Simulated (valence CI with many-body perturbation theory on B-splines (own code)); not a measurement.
# Which ion has this spectrum?

A relativistic CI+MBPT calculation for an atom or ion with 6 electrons gives these levels (eV):

```tsv
J	Parity	E	g
0	even	0.0	
1	even	3779.3	1.45
2	even	3796.1	1.11
2	odd	4212.5	1.45
1	odd	4330.2	1.11
2	even	7622.5	1.27
0	even	7708.5	
2	odd	7958.4	1.53
3	odd	8004.7	1.27
0	odd	8100.5	
1	odd	8130.2	1.29
2	odd	8135.3	1.02
1	odd	8142.2	1.26
2	even	8593.2	1.28
```

The energies are calculated, and their last digits are not significant.

(1) Which is it?
A. Ra82+
B. Pa85+
C. U86+
D. Th84+

Answers

(1) B. Pa85+, ground level (2s^2 2p1/2^2) J=0.

Timing: the calculation behind this took 3.1 min of wall time on one thread of Arm Neoverse V2. The host was shared with other jobs, which can slow a run.
